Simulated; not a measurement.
The protactinium ion Pa23+, configuration [Xe] 4f14. All-electron calculation, Dirac Kohn-Sham, BLYP, spin-unpolarised, spherical densities, finite nucleus; Fermi nuclear charge, rms radius 5.6995 fm. Program: a radial shooting solver on a logarithmic mesh with Libxc functionals. Some entries of the table are withheld. Estimate them.

| orbital | occ. | eigenvalue (hartree) | <r^2> (bohr^2) | r(max) (bohr) |
|---|---|---|---|---|
| 1s1/2 | 2 | -4159.752 | 0.0002703 | 0.008290 |
| 2s1/2 | 2 | -790.2416 | 0.003987 | 0.04938 |
| 2p1/2 | 2 | -763.2520 | 0.002750 | 0.03532 |
| 2p3/2 | 4 | -629.9713 | 0.003915 | 0.04412 |
| 3s1/2 | 2 | -213.4710 | 0.02575 | 0.1392 |
| 3p1/2 | 2 | -201.0544 | 0.02313 | (1) |
| 3p3/2 | 4 | -170.3831 | 0.02925 | (2) |
| 3d3/2 | 4 | (3) | 0.02196 | 0.1126 |
| 3d5/2 | 6 | (4) | 0.02359 | 0.1173 |
| 4s1/2 | 2 | -68.30606 | 0.1190 | 0.3096 |
| 4p1/2 | 2 | -62.68987 | 0.1186 | 0.3054 |
| 4p3/2 | 4 | -54.65376 | 0.1456 | 0.3392 |
| 4d3/2 | 4 | (5) | 0.1446 | 0.3267 |
| 4d5/2 | 6 | (6) | 0.1530 | 0.3364 |
| 4f5/2 | 6 | (7) | 0.1444 | 0.2858 |
| 4f7/2 | 8 | (8) | 0.1484 | 0.2900 |
| 5s1/2 | 2 | -28.78943 | 0.4682 | 0.6307 |
| 5p1/2 | 2 | -26.49154 | 0.4958 | 0.6451 |
| 5p3/2 | 4 | -24.24660 | 0.5849 | 0.7054 |

Answer. 
(1) 3p1/2 r(max) (bohr): 0.1289
(2) 3p3/2 r(max) (bohr): 0.1464
(3) 3d3/2 eigenvalue (hartree): -150.3943
(4) 3d5/2 eigenvalue (hartree): -144.1238
(5) 4d3/2 eigenvalue (hartree): -45.60932
(6) 4d5/2 eigenvalue (hartree): -44.11294
(7) 4f5/2 eigenvalue (hartree): -32.23355
(8) 4f7/2 eigenvalue (hartree): -31.84003

Time and hardware: the run behind this took 0.13 s of wall time on one thread (processor not recorded).
